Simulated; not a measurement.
Seven cases of atomisation energy with Al to Br (electronic energies, kcal/mol); geometries: B3LYP-D3(BJ)/def2-TZVP. The cases were drawn at random from those of this class that have a high level and all functionals, leaving out states under which another spin lies or may lie. Left out are anions, K, Ca, elements past Kr, ionisation of Li, Na and Mg, pi-pi* triplets of linear molecules and other triplets made from a closed-shell parent. Runs that doubt their state, and full CI more than 15 mEh from coupled cluster, are set aside; a case stays where another high level and all functionals remain. AFQMC serves as high level only in triple zeta or larger, with a steady walk, a bar under 0.8 kcal/mol and agreement with other high levels or trials where they ran; where none ran, an unstable determinant or (outside 3d species) a high T1 diagnostic also bars it, so strongly correlated cases are thinned. No case was kept or dropped by the size of a functional's miss. High levels with a bar over 0.5 kcal/mol are left out too, and the seventh case lies inside the range of the six. Affinities count positive where energy is released, gaps as the second state minus the first. B3LYP is by the program in def2-TZVPD. High levels: P = CCSD(T)/CBS(cc-pV(Q+d)Z,cc-pV(5+d)Z) + [CCSDT(Q) - CCSD(T)]/cc-pV(T+d)Z + core + X2C; Q = CCSD(T)/CBS(cc-pV(T+d)Z,cc-pV(Q+d)Z) + [CCSDT(Q) - CCSD(T)]/cc-pV(D+d)Z + core + X2C; R = CCSD(T)/CBS(cc-pVTZ,cc-pVQZ) + [CCSDT(Q) - CCSD(T)]/cc-pVDZ. Radicals and triplets start from unrestricted determinants; spin-orbit coupling is neglected. Correlated methods leave the cores frozen (noble-gas shells, and filled d and f shells in the p block). Rows without X2C or -DK are non-relativistic. CBS(X,Y): correlation extrapolated as X^-3, Hartree-Fock from the larger set (Q,5: extrapolated as (X+1)exp(-9√X)). A bracket is a step between two methods taken in the basis named. The functionals are non-relativistic, so their misses hold any scalar relativity. 'core' is core correlation in cc-pwCVTZ (1s frozen past Ne), 'X2C' scalar relativity in cc-pVTZ-DK, both at CCSD(T). For partners of very few electrons the exact lower level stands in for a higher one. Spin-orbit terms, left out, reach several kcal/mol for Br and I, and more for heavier atoms. The UHF reference of C2H5Ge (C=[CH][GeH2], doublet) is spin-contaminated (<S^2> up to 0.14 over the pure value in the sets run).

```csv
case,B3LYP,level,high level
GaO2H5 (SMILES O.[OH][GaH2]),567.5,R,584.0
"C2H5Ge (SMILES C=[CH][GeH2], doublet)",649.4,R,652.7
"H2GeOBr (SMILES [OH][GeH][Br], doublet)",325.5,R,334.8
CH6AlN (SMILES C[NH][AlH2]),703.5,Q,707.0
"H3SiO2 (SMILES O[SiH]O, doublet)",500.3,Q,509.3
"BGeH3F (SMILES F[B][GeH3], doublet)",415.1,R,415.3
AlPH4 (SMILES [AlH2][PH2]),352.6,P,withheld
```

### Question
Fit a straight line from B3LYP to the high level over the first six rows by least squares, predict the seventh, and compare with the calculation.

### Answer
Means: B3LYP 526.88, high level 533.85. Sxx = 101611, Sxy = 101169, slope 0.9957, intercept +9.23 kcal/mol; residual standard deviation 6.5 kcal/mol. Seventh row: 0.9957·(352.6) +9.23 = 360.3 kcal/mol. The calculation gave 353.5 kcal/mol: the line differs from it by +6.8, B3LYP itself by -0.9.
